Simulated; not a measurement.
Values are calculated unless marked as measured or tabulated.
Rf2+, configuration [Rn] 5f14 7s2.

Code: a radial shooting solver on a logarithmic mesh with Libxc functionals. Model: scalar-relativistic Kohn-Sham, LDA (Slater exchange, Perdew-Wang correlation), spin-unpolarised, spherical densities, finite nucleus; Fermi nuclear charge, rms radius 5.95 fm (estimated from 0.836 A^(1/3) + 0.57 fm).

Energy parts (eV):
part                       energy
total                 -1046058.43
kinetic                1307774.63
electron-nucleus      -2718081.77
Hartree                 379868.20
exchange-correlation    -15619.49

Orbitals (lengths in bohr, moments of r in powers of bohr; r(90%) holds 90 % of the orbital's charge):
| orbital | occ. | eigenvalue (eV) | <1/r> | <r> | r(90%) | <r^4> |
|---|---|---|---|---|---|---|
| 1s | 2 | -157551.5 | 156.1 | 0.01125 | 0.0212 | 9.885e-08 |
| 2s | 2 | -30976.89 | 36.89 | 0.04715 | 0.0742 | 0.00001265 |
| 2p | 6 | -24426.19 | 28.35 | 0.04577 | 0.0752 | 0.00001338 |
| 3s | 2 | -8131.178 | 13.39 | 0.1222 | 0.180 | 0.0004457 |
| 3p | 6 | -6361.015 | 11.04 | 0.1295 | 0.194 | 0.0005954 |
| 3d | 10 | -5108.506 | 10.07 | 0.1187 | 0.184 | 0.0004699 |
| 4s | 2 | -2228.630 | 5.873 | 0.2617 | 0.374 | 0.008508 |
| 4p | 6 | -1653.559 | 4.961 | 0.2878 | 0.415 | 0.01278 |
| 4d | 10 | -1176.518 | 4.465 | 0.2971 | 0.438 | 0.01559 |
| 4f | 14 | -706.3662 | 4.123 | 0.2851 | 0.436 | 0.01513 |
| 5s | 2 | -542.7715 | 2.749 | 0.5249 | 0.739 | 0.1322 |
| 5p | 6 | -355.2772 | 2.306 | 0.5996 | 0.851 | 0.2310 |
| 5d | 10 | -188.3732 | 1.944 | 0.6881 | 0.997 | 0.4320 |
| 5f | 14 | -36.5315 | 1.411 | 0.9366 | 1.47 | 2.178 |
| 6s | 2 | -96.4114 | 1.175 | 1.138 | 1.62 | 2.998 |
| 6p | 6 | -52.2710 | 0.8986 | 1.441 | 2.08 | 8.135 |
| 6d | 0 | -18.6219 | 0.5679 | 2.224 | 3.36 | 53.62 |
| 6f | 0 | -4.8449 | 0.2110 | 5.657 | 8.49 | 2162 |
| 7s | 2 | -20.6633 | 0.4472 | 2.811 | 4.00 | 111.1 |
| 7p | 0 | -12.9179 | 0.3372 | 3.700 | 5.27 | 332.9 |

The highest occupied level is 7s at -20.663 eV. The density falls to 0.001 e/bohr^3 at r = 4.23 bohr.

Time and hardware: the calculation behind this took 0.25 s (wall time) on one thread (processor not recorded).
